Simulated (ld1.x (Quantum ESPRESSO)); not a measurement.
## Pseudopotential generation for thorium (Th): PAW, PBE, scalar-relativistic.

The input file (ld1.x (Quantum ESPRESSO) 7.5):

```
&input
   title='Th', zed=90., rel=1, dft='PBE', iswitch=3,
   config='[Rn] 5f0 6d2 7s1 7p0',
   nld=4, rlderiv=5.20, eminld=-3.0, emaxld=5.0, deld=0.02
 /
 &inputp
   pseudotype=3, lpaw=.true., tm=.true., lloc=-1, rcloc=4.75,
   nlcc=.true., new_core_ps=.true., rcore=0.95,
   which_augfun='PSQ', rmatch_augfun_nc=.true.,
   file_pseudopw='Th.UPF', file_wfcaegen='ae.wfc', file_wfcncgen='nc.wfc', file_beta='beta', file_chi='chi', file_wfcusgen='us.wfc'
 /
8
7S  1  0   1.00   0.00  3.30  3.50  0.0
7S  1  0   0.00  -0.20  3.30  3.50  0.0
7P  2  1   0.00   0.00  3.80  4.40  0.0
7P  2  1   0.00   2.75  3.80  4.40  0.0
6D  3  2   2.00   0.00  4.30  4.80  0.0
6D  3  2   0.00  -0.20  4.30  4.80  0.0
5F  4  3   0.00   0.00  1.10  1.45  0.0
5F  4  3   0.00  -0.25  1.10  1.45  0.0
 &test
   configts(1)='5f0 6d2 7s1 7p0'
 /
```

Command:

```bash
ld1.x < Th.in > Th.out
```

Resulting log (shortened: banner, matrices, multipoles, cross overlaps and the repeated all-electron block are left out):

```
[... start of the log left out ...]
      Problem with multipole  6  2:  6  2 l3=  4      0.0000619

     Q pseudized with Bessel functions
     Expected ecutrho=     482.6515 due to l1=  3   l2=  3

     Estimated PAW energy = -908.782500 Ryd

     ------------------- End of pseudopotential generation -------------------

     Computing logarithmic derivative in   5.17562

       Warning: n=1, l=0 expected 0 nodes, found 1
       Setting wfc to zero for this iteration
       (This warning will only be printed once per wavefunction)

       Zero norm: self consistency problem; state:  3 (l=  0, j=0.0)

       Warning: n=3, l=2 expected 0 nodes, found 1
       Setting wfc to zero for this iteration
       (This warning will only be printed once per wavefunction)

       Zero norm: self consistency problem; state:  2 (l=  2, j=0.0)
       Zero norm: self consistency problem; state:  3 (l=  0, j=0.0)
       Zero norm: self consistency problem; state:  2 (l=  2, j=0.0)
       Zero norm: self consistency problem; state:  3 (l=  0, j=0.0)
       Zero norm: self consistency problem; state:  2 (l=  2, j=0.0)
       Zero norm: self consistency problem; state:  3 (l=  0, j=0.0)

 %%%%%%%%%%%%%%%%%%%%%%%%%%%%%%%%%%%%%%%%%%%%%%%%%%%%%%%%%%%%%%%%%%%%%%%%%%%%%%
     Error in routine run_pseudo (1):
     Errors in PS-KS equation
 %%%%%%%%%%%%%%%%%%%%%%%%%%%%%%%%%%%%%%%%%%%%%%%%%%%%%%%%%%%%%%%%%%%%%%%%%%%%%%

     stopping ...
```

The run stopped because the pseudo-atom solver did not find the valence states with the expected number of nodes, which is the usual sign of a ghost state.

The run took about 1.1 s on one core of a shared server CPU.
